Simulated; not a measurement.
Reaction (formal exchange of groups at the Si–C bond): `I[SiH2]C1=NC1` + `COCF` → `FC[SiH2]I` + `COC1=NC1`

Computed with an electronic-structure code on PBE0-D4/def2-TZVP structures; ΔE is electronic, products minus reactants. CCSD(T)/CBS adds triple-zeta CCSD(T) − MP2 to the extrapolated MP2 energy (def2 sets, frozen cores). DFT in def2-TZVPP. B3LYP here is the variant with VWN-RPA as its local correlation; programs differ in this. def2 core potentials past Kr. For I outer-core shells are correlated without core-valence functions, which leaves a few kJ/mol of doubt a bond. One conformer a species, not always the lowest.

(1) Is it downhill or uphill in electronic energy at CCSD(T)/CBS, and by how much? (Estimate.)

(2) What do these levels give: PBE-D4, r2SCAN-D4, PBE0-D4, B3LYP-D4, ωB97M-V, B2PLYP, PBE, B3LYP, MP2/def2-TZVPP, CCSD/def2-TZVPP, MP2/def2-QZVPP, CCSD/CBS(def2)? (Estimate.)

Largest T1 diagnostic among the species: 0.013.

Results:

(1) Computed: Uphill: ΔE = +6.5 kcal/mol.

(2) Computed: PBE-D4 3.3, r2SCAN-D4 3.9, PBE0-D4 3.9, B3LYP-D4 4.4, ωB97M-V 4.8, B2PLYP 5.2, PBE 3.2, B3LYP 4.2, MP2/def2-TZVPP 6.7, CCSD/def2-TZVPP 6.6, MP2/def2-QZVPP 6.7, CCSD/CBS(def2) 6.5 kcal/mol.

Wall times of runs on species here (8 to 10 atoms): PBE-D4/def2-TZVPP single point (4 runs), 1.3 to 3.3 s each; CCSD(T)/def2-TZVPP single point (4 runs), 43 s to 3.7 min each. They ran on 2 to 4 threads of Arm Neoverse V1. The hosts were shared with other jobs. The program was a development build.
